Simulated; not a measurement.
CH₈GeSi₂ (`[CH2]1[SiH2][SiH2][GeH2]1`). The species carries charge 0 and has multiplicity 1.

```xyz
12

C     1.313    0.335   -0.230
Si    0.577   -1.255    0.483
Si   -1.521   -0.226    0.720
Ge   -0.386    1.144   -0.888
H     1.698    0.970    0.574
H     2.097    0.213   -0.978
H     1.288   -1.840    1.654
H     0.494   -2.296   -0.581
H    -1.698    0.488    2.015
H    -2.778   -0.938    0.371
H    -0.430    2.681   -0.794
H    -0.652    0.724   -2.346
```

(1) What are the harmonic wavenumbers in cm⁻¹ at PBE0-D4/def2-TZVP (finite differences of forces, unscaled)? (An estimate is asked.)

(2) Is this a minimum?

(3) Give the ideal-gas thermochemistry at 298.15 K and 1 bar (rigid rotor, harmonic oscillator; point group C1, symmetry number 1).

(4) And at 400, 500, 600, 800 and 1000 K?

(5) Rotational constants (cm⁻¹)?

## Answers

(1) The calculation gave: 94, 228, 303, 329, 362, 425, 454, 520, 553, 581, 621, 641, 678, 702, 762, 808, 860, 916, 935, 966, 998, 1392, 2125, 2137, 2197, 2204, 2209, 2228, 3077, 3148.

(2) Yes, all 30 modes are real.

(3) Zero-point energy 200.1 kJ/mol; H(298) − E = 221.7 kJ/mol; entropy 349.9 J/(mol·K), of which translation 171.3, rotation 115.7, vibration 63.0; G(298) − E = 117.4 kJ/mol. Modes under 100 cm⁻¹ are hindered rotations or soft bends, so the harmonic entropy is rough.

(4) 
```
T (K)  H − E (kJ/mol)  S (J/mol/K)  G − E (kJ/mol)
  400           236.1        391.0            79.6
  500           252.4        427.5            38.7
  600           270.6        460.5            -5.7
  800           310.8        518.3          -103.8
 1000           355.0        567.5          -212.5
```

(5) 0.1248, 0.07367, 0.05033.

Wall-clock times of runs on this molecule (12 atoms): PBE0-D4/def2-TZVP relaxation, 90 s; PBE0-D4/def2-TZVP vibrational analysis, 3.6 min. They ran on 4 threads of Arm Neoverse V1. The hosts were shared with other jobs. The program was a development build.
